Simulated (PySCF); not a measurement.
cis-Ti(SMe2)2F4, C4H12F4S2Ti (singlet state).
SMILES: `C[S](C)->[Ti]([F])([F])([F])([F])<-[S](C)C`

Level of theory: PBE0-D3(BJ)/def2-SVP geometry optimisation, gas phase in PySCF.

Masses are those of the commonest isotopes; rigid-rotor values at the optimised geometry. 

What are A, B and C (GHz)?

Ia = 521.17, Ib = 1040.22, Ic = 1076.57 u·Å²; 505379 MHz·u·Å²/I gives 969.7, 485.8 and 469.4 MHz, that is A = 0.9697, B = 0.4858, C = 0.4694 GHz.

What kind of rotor is it?

A near-prolate asymmetric top; Ray's κ = -0.934.

Is it planar, by Δ = Ic − Ia − Ib?

Not planar: Δ = Ic − Ia − Ib = -484.83 u·Å². For a rigid frame Δ = −2 Σ m c², so Σ m c² = 242.41 u·Å² lies off the ab plane: 36.49 from hydrogen and 205.92 from heavier atoms. The atom farthest from that plane is 2.29 Å away.

Give the other two planar moments, Paa and Pbb, and the rms extents of the mass along the axes.

Paa = Σ m a² = (Ib + Ic − Ia)/2 = 797.81 and Pbb = Σ m b² = (Ia + Ic − Ib)/2 = 278.76 u·Å². With the mass M = 247.98 u, the rms extents √(P/M) along a, b and c are 1.79, 1.06, 0.99 Å.

Predict some low-J microwave lines.

The dipole components are |μa| = 0.00 D, |μb| = 2.66 D, |μc| = 0.00 D; the symmetry axis of this C2v structure is b, so μa and μc vanish by symmetry and there are no a-type or c-type lines. Some lines, for components of 0.1 D or more:

```tsv
type	branch	J(Ka,Kc)	MHz	lower level (cm⁻¹)
b	Q	1(1,0) ← 1(0,1)	500	0.032
b	Q	2(1,1) ← 2(0,2)	517	0.096
b	Q	3(1,2) ← 3(0,3)	543	0.191
b	R	2(0,2) ← 1(1,1)	1426	0.048
b	Q	3(2,1) ← 3(1,2)	1429	0.209
b	R	3(1,2) ← 2(2,1)	1439	0.161
b	R	1(1,1) ← 0(0,0)	1439	0.000
b	Q	2(2,0) ← 2(1,1)	1452	0.113
b	Q	3(2,2) ← 3(1,3)	1526	0.206
b	R	2(1,2) ← 1(0,1)	2378	0.032
b	R	3(0,3) ← 2(1,2)	2396	0.111
b	Q	3(3,0) ← 3(2,1)	2459	0.257
b	Q	3(3,1) ← 3(2,2)	2461	0.257
b	R	3(1,3) ← 2(0,2)	3309	0.096
b	R	2(2,1) ← 1(1,0)	3379	0.049
b	R	2(2,0) ← 1(1,1)	3395	0.048
b	R	3(2,2) ← 2(1,1)	4317	0.113
b	R	3(2,1) ← 2(1,2)	4369	0.111
b	R	3(3,1) ← 2(2,0)	5326	0.161
b	R	3(3,0) ← 2(2,1)	5326	0.161
```

Estimate the classical rotational partition function at 25 K, 100 K and 298.15 K.

Point group C2v, symmetry number σ = 2; q = (√π/σ)·√((kT/h)³/(ABC)), k/h = 20836.6 MHz/K: 22400 at 25 K, 179000 at 100 K, 923000 at 298.15 K.

Stationary, but not proved a minimum. Constants of a rigid frame at the computed geometry: no zero-point averaging, no centrifugal distortion. A rigid rotor knows nothing of internal rotation, which can split or shift real lines.

The run took 3.6 min wall, 8.6 min CPU on Intel Xeon 6975P-C, 2 threads, shared host, and the process peaked at 1.6 GiB of memory. These figures are those of the optimisation.
